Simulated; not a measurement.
At-, 86 electrons, occupied as [Rn].

Method: scalar-relativistic Kohn-Sham, PBEsol, spin-unpolarised, spherical densities, point nucleus; Watson sphere of charge +0.66 and radius 4.6 bohr; computed with a radial shooting solver on a logarithmic mesh with Libxc functionals.

Energy parts (eV; the electron-nucleus part includes the sphere):
total: -622445.20
kinetic: 711170.05
electron-nucleus: -1560480.96
Hartree: 237898.83
exchange-correlation: -11033.12

Orbitals (lengths in bohr, moments of r in powers of bohr; r(max) is where P^2 peaks):
orbital  occ.  eigenvalue (eV)    r(max)
1s          2        -95908.58  0.009294
2s          2        -17384.11   0.05431
2p          6        -14781.09   0.04556
3s          2        -4238.305    0.1533
3p          6        -3500.143    0.1542
3d         10        -2782.796    0.1257
4s          2        -994.8040    0.3434
4p          6        -753.1399    0.3637
4d         10        -484.5060    0.3685
4f         14        -190.5458    0.3274
5s          2        -182.5516    0.7356
5p          6        -112.8087    0.8195
5d         10         -35.6436    0.9652
6s          2         -15.7506     1.717
6p          6          -3.5919     2.220

The highest occupied level is 6p at -3.592 eV. Summed over all electrons, <r^2> = 92.81 bohr^2, which gives a Langevin (diamagnetic) susceptibility term of -73.5 x 10^-6 cm^3/mol.

Run time: the calculation behind this took 0.25 s of wall time on one thread (processor not recorded).
